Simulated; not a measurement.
Reactions of CH9BN2Si (`NBC(N)[SiH3]`).

Gas-phase electronic energies from the program, PBE0-D4/def2-TZVP geometries. CBS: MP2 limit from def2 TZ/QZ plus the TZ coupled-cluster correction, frozen cores. This one scheme is used for every species, atoms too. DFT in def2-TZVPP. Open shells (•) are unrestricted, without spin–orbit coupling. Spin–orbit coupling would lower the free atoms: a little for B, C, Si. For As outer-core shells are correlated without core-valence functions, so the limit isn't a true one: a few kJ/mol of doubt a bond, and 10 to 20 or more in all where bonds break to atoms. Scalar relativity is left out up to krypton. One conformer a species, not always the lowest.

```json
{"reaction": "`NBC(N)[SiH3]` → `NBCN` + `[SiH2]`", "ωB97X-V (kcal/mol)": "59.1", "PBE0-D4 (kcal/mol)": "59.8", "B2PLYP (kcal/mol)": "54.9", "CCSD(T)/CBS(def2) (kcal/mol)": "56.8"}
{"reaction": "`NBC(N)[SiH3]` + `OCF` → `NBOCF` + `NC[SiH3]`", "ωB97X-V (kcal/mol)": "-25.7", "PBE0-D4 (kcal/mol)": "-24.2", "B2PLYP (kcal/mol)": "-27.1", "CCSD(T)/CBS(def2) (kcal/mol)": "-25.2"}
{"reaction": "`NBC(N)[SiH3]` + `CC1BO1` → `CC1([SiH3])BO1` + `NBCN`", "ωB97X-V (kcal/mol)": "2.5", "PBE0-D4 (kcal/mol)": "2.9", "B2PLYP (kcal/mol)": "1.9", "CCSD(T)/CBS(def2) (kcal/mol)": "2.2"}
{"reaction": "`NBC(N)[SiH3]` + `O[SiH2]F` → `NBO[SiH2]F` + `NC[SiH3]`", "ωB97X-V (kcal/mol)": "-26.9", "PBE0-D4 (kcal/mol)": "-25.6", "B2PLYP (kcal/mol)": "-28.3", "CCSD(T)/CBS(def2) (kcal/mol)": "-26.6"}
{"reaction": "`NBC(N)[SiH3]` → B• + C• + 9 H• + 2 N• + Si•", "ωB97X-V (kcal/mol)": "1186.4", "PBE0-D4 (kcal/mol)": "1180.3", "B2PLYP (kcal/mol)": "1168.8", "CCSD(T)/CBS(def2) (kcal/mol)": "1177.5"}
{"reaction": "`NBC(N)[SiH3]` + `S[SiH2]Cl` → `[SiH3]S[SiH2]Cl` + `NBCN`", "ωB97X-V (kcal/mol)": "-14.4", "PBE0-D4 (kcal/mol)": "-14.7", "B2PLYP (kcal/mol)": "-14.6", "CCSD(T)/CBS(def2) (kcal/mol)": "-14.8"}
{"reaction": "`NBC(N)[SiH3]` + `[AsH3]` → `NC([SiH3])[AsH2]` + `BN`", "ωB97X-V (kcal/mol)": "8.3", "PBE0-D4 (kcal/mol)": "8.7", "B2PLYP (kcal/mol)": "7.5", "CCSD(T)/CBS(def2) (kcal/mol)": "7.1"}
{"reaction": "`NBC(N)[SiH3]` + H₂ → `NBCN` + SiH₄", "ωB97X-V (kcal/mol)": "-5.3", "PBE0-D4 (kcal/mol)": "-4.4", "B2PLYP (kcal/mol)": "-6.7", "CCSD(T)/CBS(def2) (kcal/mol)": "-4.4"}
```

Largest T1 diagnostic: 0.015, for `CC1([SiH3])BO1`.

Wall-clock times of runs on species here (2 to 14 atoms): PBE0-D4/def2-TZVPP single point (17 runs), 0.05 to 4.8 s each on 2 to 4 threads; wB97X-V/def2-TZVPP single point (17 runs), 0.15 to 11 s each on 2 to 4 threads; PBE0-D4/def2-TZVP relaxation (17 runs), 0.15 to 65 s each on 2 to 4 threads; PBE0-D4/def2-TZVP vibrational analysis (11 runs), 0.15 s to 2.8 min each on 2 threads; CCSD(T)/def2-TZVPP single point (17 runs), 0.1 s to 5.3 min each on 2 to 4 threads. They ran on various AMD EPYC, Arm Neoverse and Intel Xeon processors (where recorded). Some hosts were shared, and the program was a development build.
